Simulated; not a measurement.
C₃H₆CuNS⁺, that is Cu(NCMe)(SMe) with one electron fewer. The state is a doublet with charge 1. Geometry r2SCAN-D4/def2-SVP, that of the neutral singlet.

```xyz
12

Cu    0.3670    1.0532    0.0687
N    -1.1128    0.0193   -0.1371
C    -2.0613   -0.6458   -0.2689
C    -3.2409   -1.4660   -0.4340
H    -4.1109   -0.8291   -0.6567
H    -3.4470   -2.0347    0.4862
H    -3.1020   -2.1748   -1.2652
S     2.0561    2.3251    0.3048
C     3.4318    1.1157    0.4504
H     3.3172    0.4572    1.3253
H     4.3649    1.6864    0.5778
H     3.5379    0.4933   -0.4514
```

HSE06 is defined as in plane-wave codes, on full-range PBE exchange.

(1) Estimate the α-spin orbital energies around the gap (eV) with PBE-D4/def2-TZVP, PBE0-D4/def2-TZVP, HSE06-D4/def2-TZVP.

Results:

(1) 
```csv
orbital,PBE-D4/def2-TZVP,PBE0-D4/def2-TZVP,HSE06-D4/def2-TZVP
HOMO−5,-12.18,-13.65,-13.24
HOMO−4,-11.56,-13.45,-13.04
HOMO−3,-11.55,-13.44,-13.03
HOMO−2,-11.48,-13.09,-12.69
HOMO−1,-11.04,-12.57,-12.16
HOMO,-10.87,-12.15,-11.74
LUMO,-6.00,-4.86,-5.24
LUMO+1,-5.90,-4.71,-5.09
LUMO+2,-4.93,-3.96,-4.32
LUMO+3,-4.72,-3.66,-4.05
LUMO+4,-3.45,-2.58,-2.95
LUMO+5,-2.94,-1.85,-2.22
β HOMO,-10.74,-11.99,-11.58
β LUMO,-9.86,-8.82,-9.21
```

Run times: 3 timed runs behind this (inputs of 12 atoms) took 5.5 to 12 s of wall time each, on 4 threads of Arm Neoverse V2. For example: PBE-D4/def2-TZVP single point, 5.5 s; PBE0-D4/def2-TZVP single point, 12 s. This isn't a like-for-like benchmark. The hosts were shared with other jobs. The program was a development build.
